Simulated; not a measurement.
A set of 12 reactions (redistribution), with CCSD(T)/CBS values in kJ/mol:

```
                                                                                                                     reaction     ΔE
                                                                          `ClB1CO1` + `B[SiH](C)S` → `BB1CO1` + `C[SiH](S)Cl`  -51.9
                                          `[CH3][SnH]([CH3])[SiH3]` + `CCS[SiH2]Cl` → `[CH3][SnH]([SiH3])[Cl]` + `CCS[SiH2]C`  -18.0
                                                              `CC[Si](O)(O)OC` + `BC[SiH2]O` → `CO[Si](O)(O)O` + `BC[SiH2]CC`  -16.0
                                              `C=[CH][AlH][CH3]` + `O[SiH2]N[SiH2]Cl` → `C=[CH][AlH][Cl]` + `C[SiH2]N[SiH2]O`  -65.7
`[BH2][GaH][F]` + `C[B-]1(O)OC(C(F)(F)F)=CC(C(F)(F)F)=[O+]1` → `[BH2][GaH][CH3]` + `O[B-]1(F)OC(C(F)(F)F)=CC(C(F)(F)F)=[O+]1`  -36.5
                                                      `C[Si](Cl)(Cl)Cl` + `CB(N)O[SiH3]` → `C[Si](N)(Cl)Cl` + `CB(Cl)O[SiH3]`   46.1
                                            `CN[SiH](N)N` + `[Cl][GeH]([Cl])[Cl]` → `CN[SiH2]N` + `[NH2][Ge]([Cl])([Cl])[Cl]`   50.5
                                                       `[SiH3][SnH3]` + `N/C=C\[SiH2]I` → `N/C=[CH]/[SnH3]` + `[SiH3][SiH2]I`   53.9
                                       `[F][Zr]([F])([SH])[SH]` + `[SiH3]/C=C\S` → `[F][Zr]([SH])([SH])[SH]` + `F/C=C/[SiH3]`  103.6
                                                              `[F][Mg][F]` + `N[SiH]1N=C1Cl` → `[F][Mg][Cl]` + `N[SiH]1N=C1F`  -10.8
                                                    `B[SiH2][SiH](N)F` + `N[Si](O)(O)O` → `B[SiH2]O` + `N[SiH](F)[Si](N)(O)O`   57.4
                                  `[CH3][SnH]([CH3])[SiH3]` + `C[SiH]1N=C1N` → `NC1=N[SiH]1[SiH3]` + `[CH3][SnH]([CH3])[CH3]`   41.6
```

Gas-phase electronic energies from the program, PBE0-D4/def2-TZVP geometries. CCSD(T)/CBS adds triple-zeta CCSD(T) − MP2 to the extrapolated MP2 energy (def2 sets, frozen cores). Double bonds are as drawn, so ΔE can hold a change between cis and trans. Functionals use def2-TZVPP. B3LYP here is the variant with VWN-RPA as its local correlation; programs differ in this. Elements past krypton have def2 core potentials. For Ga, Ge, I, Mg, Sn, Zr outer-core shells are correlated without core-valence functions, which leaves a few kJ/mol of doubt a bond. Scalar relativity is left out up to krypton. Each species was taken in one conformer, which may not be the lowest.

(1) Give the mean, mean absolute and largest difference (level minus CCSD(T)/CBS, kJ/mol) for: PBE0-D4, B3LYP-D4, ωB97X-V, B2PLYP, PBE, PBE0, B3LYP, HF/def2-TZVPP, MP2/def2-TZVPP, MP2/def2-QZVPP, SCS-MP2/def2-QZVPP, HF/CBS(def2), MP2/CBS(def2), CCSD/CBS(def2). (Best estimate.)

The largest T1 diagnostic in the set is 0.018, for `[F][Zr]([SH])([SH])[SH]` (customary mark 0.02).

CCSD(T)/CBS is a level of theory with its own doubt, and the functionals carry their triple-zeta basis error, so these figures describe this set and don't rank the functionals.

Answers

(1) The calculation gave: 
```tsv
level	mean	mean absolute	largest
PBE0-D4	-0.2	2.9	-9.3
B3LYP-D4	0.4	3.0	8.5
ωB97X-V	-0.5	3.6	-13.4
B2PLYP	0.0	1.9	-3.5
PBE	0.1	2.1	4.0
PBE0	-0.9	3.4	-11.6
B3LYP	-0.8	3.4	-7.7
HF/def2-TZVPP	-5.8	7.8	-35.4
MP2/def2-TZVPP	1.4	2.2	5.6
MP2/def2-QZVPP	1.9	2.6	8.8
SCS-MP2/def2-QZVPP	0.8	2.2	7.4
HF/CBS(def2)	-5.3	7.2	-31.4
MP2/CBS(def2)	2.1	3.1	9.9
CCSD/CBS(def2)	-0.5	1.4	-4.3
```

Wall times of runs on species here (3 to 21 atoms): PBE0-D4/def2-TZVPP single point (47 runs), 0.5 to 8.5 s each on 2 to 11 threads, plus one NVIDIA H100 GPU for 7 of the runs; B3LYP-D4/def2-TZVPP single point (47 runs), 0.65 to 13 s each on 2 to 11 threads, plus one NVIDIA H100 GPU for 7 of the runs; CCSD(T)/def2-QZVPP single point (3 runs), 11 to 20 s each on 2 to 4 threads, plus one NVIDIA H100 GPU for one of the runs; MP2/def2-QZVPP single point (44 runs), 3.5 to 56 s each on 2 to 11 threads, plus one NVIDIA H100 GPU for 7 of the runs; CCSD(T)/def2-TZVPP single point (47 runs), 1.5 s to 21 min each on 2 to 11 threads, plus one NVIDIA H100 GPU for 8 of the runs; PBE0-D4/def2-TZVP vibrational analysis (33 runs), 5.5 s to 5.8 min each on 2 to 4 threads. They ran on various AMD EPYC, Arm Neoverse and Intel Xeon processors (where recorded). Some hosts and some GPUs were shared, so the times are rough. The program was a development build.
